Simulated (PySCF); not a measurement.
Constitutional and geometric isomers with formula CH3BO2. Gas-phase values, no solvent. One relaxed conformer stands for each flexible species; it need not be the lowest. Strings in code marks are SMILES.

Method: TPSSh-D3(BJ)/def2-TZVP // B3LYP-D3(BJ)/def2-TZVP (PySCF). All candidates: neutral, multiplicity 1. Excitations are Tamm–Dancoff values on a coarser integration grid. The basis has no diffuse functions, so Rydberg states are missing or too high.

```
Item                    Value
-------------------  --------
HOMO–LUMO gap         5.01 eV
S1 excitation (TDA)   4.84 eV
HOMO                 -7.42 eV
```

**Question.** Which member has these values?
A. `COB=O`
B. `BC(=O)O`
C. `B=C(O)O`
D. `BOC=O` (B–O–C–O torsion 29°)

**Answer.** B, `BC(=O)O`. The others give `B=C(O)O`: 3.04 eV, 2.21 eV, -5.25 eV; `COB=O`: 7.83 eV, 7.23 eV, -8.05 eV; `BOC=O` (B–O–C–O torsion 29°): 5.92 eV, 5.18 eV, -7.90 eV
